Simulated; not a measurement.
Species: Cm2+. Configuration: [Rn] 5f8.

All-electron calculation, Dirac Kohn-Sham, BLYP, spin-unpolarised, spherical densities, finite nucleus; open shells fill j = l - 1/2 first; Fermi nuclear charge, rms radius 5.8153 fm. Program: a radial shooting solver on a logarithmic mesh with Libxc functionals.

Energy parts (Ry):
total: -62680.5438
kinetic: 78524.6625
electron-nucleus: -163319.9598
Hartree: 23153.6566
exchange-correlation: -1038.9031

Orbitals (lengths in bohr, moments of r in powers of bohr; r(max) is where P^2 peaks; r(90%) holds 90 % of the orbital's charge):
orbital,occ.,eigenvalue (Ry),<r>,r(90%),r(max)
1s1/2,2,-9435.792,0.01281,0.0238,0.007511
2s1/2,2,-1792.115,0.05290,0.0840,0.04546
2p1/2,2,-1732.984,0.04254,0.0724,0.03201
2p3/2,4,-1384.585,0.05333,0.0868,0.04148
3s1/2,2,-459.1719,0.1380,0.204,0.1286
3p1/2,2,-431.6901,0.1292,0.196,0.1186
3p3/2,4,-350.5225,0.1486,0.223,0.1373
3d3/2,4,-306.7778,0.1278,0.199,0.1052
3d5/2,6,-290.7146,0.1334,0.206,0.1101
4s1/2,2,-120.4821,0.2987,0.428,0.2856
4p1/2,2,-107.8302,0.2961,0.429,0.2809
4p3/2,4,-86.21508,0.3337,0.482,0.3167
4d3/2,4,-66.04371,0.3287,0.486,0.3038
4d5/2,6,-62.12693,0.3397,0.502,0.3139
4f5/2,6,-35.56217,0.3250,0.501,0.2642
4f7/2,8,-34.50481,0.3304,0.509,0.2686
5s1/2,2,-27.90204,0.6143,0.867,0.5865
5p1/2,2,-22.81097,0.6354,0.904,0.6006
5p3/2,4,-17.43063,0.7156,1.02,0.6733
5d3/2,4,-9.94866,0.7917,1.15,0.7196
5d5/2,6,-9.14841,0.8198,1.19,0.7430
6s1/2,2,-4.82903,1.362,1.94,1.242
6p1/2,2,-3.34792,1.522,2.20,1.351
6p3/2,4,-2.51293,1.783,2.59,1.561
5f5/2,6,-1.24952,1.263,2.06,0.9197
5f7/2,2,-1.15375,1.310,2.15,0.9393
7s1/2,0,-1.11293,3.409,4.85,3.080
6d3/2,0,-0.99886,2.696,4.09,2.178
6d5/2,0,-0.94864,2.823,4.27,2.293

The highest occupied level is 5f7/2 at -15.698 eV. Summed over all electrons, <r^2> = 55.78 bohr^2, which gives a Langevin (diamagnetic) susceptibility term of -44.2 x 10^-6 cm^3/mol. The density falls to 0.001 e/bohr^3 at r = 3.69 bohr. For comparison, the ionisation energy in NIST's Atomic Spectra Database is 20.1 eV (semi-empirical). In exact Kohn-Sham theory the highest level is minus the ionisation energy, but local and semilocal functionals leave it too shallow, through self-interaction and a potential that decays too fast; potentials with the right tail come closer.

Beside tabulated values, note that spin-unpolarised runs miss the spin-polarisation part of the exchange energy of open shells.

Cost: the calculation behind this took 0.11 s on one thread (processor not recorded).
